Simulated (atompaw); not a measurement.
# Pseudopotential generation for Es (Z = 99): PAW (atompaw), LDA (PW92), scalar-relativistic.

```
Element                 : einsteinium
Generator               : atompaw 4.2.0.5
Type                    : PAW
Functional              : LDA (PW92)
Relativity              : scalar-relativistic
Frozen core             : [Xe] 4f14 5d10
Valence charge          : 21
Reference configuration : 5f11 6s2 6p6 6d0 7s1 7p0 (charge +1)
Partial waves           : 6s (bound): rc 2.40 bohr; 7s (bound): rc 3.00 bohr; 6p (bound): rc 1.75 bohr; 7p (bound, empty): rc 3.00 bohr; 6d (bound, empty): rc 3.00 bohr; 6d channel at 1.25 Ry: rc 3.00 bohr; 5f (bound): rc 1.15 bohr; 5f channel at 3.75 Ry: rc 1.15 bohr
Local potential         : bessel scheme, radius 2.45 bohr
Core correction         : smooth core density matched at 2.20 bohr
Augmentation charge     : sinc compensation charge, radius 3.00 bohr; PAW radius 3.00 bohr; waves and projectors: custom rrkj vanderbiltortho
```

All-electron outer shells of the reference configuration (LDA (PW92), scalar-relativistic, ld1.x):

| shell | level (eV) | outermost node (bohr) | outermost maximum (bohr) |
| --- | --- | --- | --- |
| 5p | -278.87 | 0.36 | 0.62 |
| 5d | -138.28 | 0.38 | 0.69 |
| 6s | -65.30 | 0.67 | 1.15 |
| 6p | -31.58 | 0.77 | 1.43 |
| 5f | -11.50 | 0.38 | 0.84 |
| 7s | -9.77 | 1.52 | 3.02 |
| 6d | -6.63 | 0.93 | 2.24 |
| 7p | -5.25 | 1.98 | 4.23 |

Task: Estimate the cutoffs (Ry, on a coarse ladder) from which the occupation-weighted sum of valence levels, in a spherical-Bessel basis at the reference potential, stays within 10 and 1 mRy of its value at 400 Ry.

Result: 160 Ry and 230 Ry.

Task: What does a ghost test show?

Result: No extra level below or beside the all-electron valence levels (s, p, d, f tested).

Task: Is the overlap operator S = 1 + Σ q|β⟩⟨β| positive definite (Bessel basis up to 400 Ry)?

Result: Yes: its lowest eigenvalue is 0.30 (d channel).

Task: Which valence shell sets the plane-wave cutoff?

Result: 5f: its level needs 160 Ry to come within 1 mRy, against 25 Ry for 6p.

The atompaw run behind this took 12 s of wall time on one thread (processor not recorded).
